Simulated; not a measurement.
Ideal-gas functions of ClFH₂NOV, SMILES `[NH2][V](=[O])([F])[Cl]` at 400 K and 1 bar, from a frequency run at PBE0-D4/def2-TZVP.

Molar mass 137.42 g/mol, point group C1 (symmetry number 1), electronic degeneracy 1, moments of inertia 134.444, 224.906, 245.207 u Å². Harmonic wavenumbers (cm⁻¹, unscaled): 168, 184, 222, 255, 291, 432, 473, 512, 645, 753, 806, 1162, 1523, 3557, 3680.

Use S(trans) = R[1.5 ln M + 2.5 ln T − 1.1517]; rotational temperatures θ = 24.2544 K / I; S(rot) = R[ln(√π/σ · √(T³/θAθBθC)) + 1.5]; for each mode x = 1.438777 ν̃/T, S = R[x/(eˣ − 1) − ln(1 − e⁻ˣ)] and H = RT x/(eˣ − 1); 1 cm⁻¹ = 0.0119627 kJ/mol; R = 8.31446 J/(mol·K).

Question: By hand: the entropy, in J/(mol·K).

Answer: Translation 176.4. Rotation: θ = 0.1804, 0.1078, 0.0989 K, giving 118.0. Vibration, mode by mode: 12.63, 11.90, 10.40, 9.32, 8.30, 5.44, 4.83, 4.32, 2.96, 2.18, 1.88, 0.67, 0.23, 0.00, 0.00, in all 75.1. Electronic 0.0. Sum 369.5 J/(mol·K).

Question: By hand: H − E and G − E in kJ/mol, counted from the electronic energy.

Answer: Zero-point energy ½ × 14663 × 0.0119627 = 87.7; thermal vibration 17.0; translation, rotation and pV give 4 RT = 13.3. H − E = 118.0 kJ/mol, and G − E = 118.0 − 400 × 369.5/1000 = -29.8 kJ/mol.

Vibration gives 20 % of the entropy. The sum counts one conformer and one mirror image; others add a mixing term.

Wall times of runs on this molecule (7 atoms): PBE0-D4/def2-TZVP relaxation, 56 s; PBE0-D4/def2-TZVP vibrational analysis, 4.2 min. They ran on 4 threads of AMD EPYC 7571. The hosts were shared with other jobs. The program was a development build.
